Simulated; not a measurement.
Geometry optimisation, RKS BLYP-D4/def2-SVP.

Input file:

```yaml
crystal:
  periodic: [false, false, false]
  atoms:
    - { symbol: C, position_ang: [0.10651, -0.34498, -0.52011] }
    - { symbol: O, position_ang: [-1.14773, 0.15641, -0.1907] }
    - { symbol: As, position_ang: [0.0938, 1.24997, 0.50253] }
    - { symbol: H, position_ang: [0.35188, -0.30309, -1.57914] }
    - { symbol: H, position_ang: [0.36326, -1.29148, -0.05004] }
    - { symbol: H, position_ang: [0.23228, 0.53316, 1.83747] }
basis:
  gaussian: { orbitals: def2-SVP }
hamiltonian:
  xc: blyp
  dispersion: d4
relax:
  f_tol: 0.02
  max_steps: 40
scf:
  lower_state_search: "off"
```

Launched with:

```bash
$ dft run input.yaml --threads 1 --pin off --max-ram 2048MiB --backend cpu --events-out ev --progress --plain --runs-dir out
```

Problem. Where does it end, and by what steps?

Solution. It converged. After 5 steps the energy has fallen by 0.220 eV; As3 moved furthest, 0.06 Å.

```tsv
step	energy less start (eV)	largest force component (eV/Å)	accepted
0	0.0000	2.678	yes
1	-0.1617	1.325	yes
2	-0.2151	0.238	yes
3	-0.2189	0.182	yes
4	-0.2199	0.021	yes
5	-0.2200	0.008	yes
```

```xyz
6
Properties=species:S:1:pos:R:3
C 0.065 -0.375 -0.547
O -1.195 0.130 -0.220
As 0.123 1.302 0.528
H 0.380 -0.293 -1.608
H 0.375 -1.313 -0.041
H 0.253 0.550 1.890
```

Time of the run: 8.2 s on 1 CPU thread of a shared host.
